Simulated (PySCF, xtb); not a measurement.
CI3, SMILES I[C+](I)I, charge +1.

GFN2-xTB (xtb) at its own geometry gives an orbital gap of 1.50 eV.

Geometry: PBE0-D3(BJ)/def2-SVP. The def2 effective core potentials stand for the cores of I; spin–orbit coupling is left out.

Question: What does PBE/def2-TZVP (PySCF) give? (An estimate is asked for; the answer gives what the named calculation found.)

Answer: gap 1.61 eV (levels -11.18 and -9.57 eV).
